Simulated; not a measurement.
Compare A (`CC[BH][GeH3]`) with its isomer B (`B[CH2][GeH2][CH3]`).

Isolated molecules relaxed with PBE0-D4/def2-TZVP; ΔE leaves out vibrations. CBS: MP2 limit from def2 TZ/QZ plus the TZ coupled-cluster correction, frozen cores. DFT in def2-TZVPP. B3LYP here is the variant with VWN-RPA as its local correlation; programs differ in this. For Ge outer-core shells are correlated without core-valence functions, which leaves a few kJ/mol of doubt a bond. Scalar relativity is left out up to krypton. One conformer a species, not always the lowest.

(1) Which isomer does CCSD(T)/CBS put lower? Give the gap. (An estimate is asked.)

(2) Give E(B) − E(A) in kcal/mol with ωB97M-V, PBE0-D4, B3LYP, HF/def2-TZVPP, B3LYP-D4, CCSD/def2-TZVPP, B2PLYP. (Best estimate.)

Largest T1 diagnostic: 0.011.

Results:

(1) The program gave: B, by 12.5 kcal/mol.

(2) The program gave: ωB97M-V -12.3, PBE0-D4 -10.9, B3LYP -10.9, HF/def2-TZVPP -10.5, B3LYP-D4 -11.1, CCSD/def2-TZVPP -12.5, B2PLYP -12.5. None reverses the order clearly.

In def2-TZVPP, CCSD(T) changes the Hartree–Fock value by −2.6 kcal/mol (the triples alone add −0.6 kcal/mol) and MP2 changes it by −4.9 kcal/mol.

Wall times of runs on species here (13 atoms): PBE0-D4/def2-TZVPP single point (2 runs), 2.9 to 3.5 s each; CCSD(T)/def2-TZVPP single point (2 runs), 3.1 to 4.3 min each. They ran on 4 threads of Arm Neoverse V1 or Arm Neoverse V2. The hosts were shared with other jobs. The program was a development build.
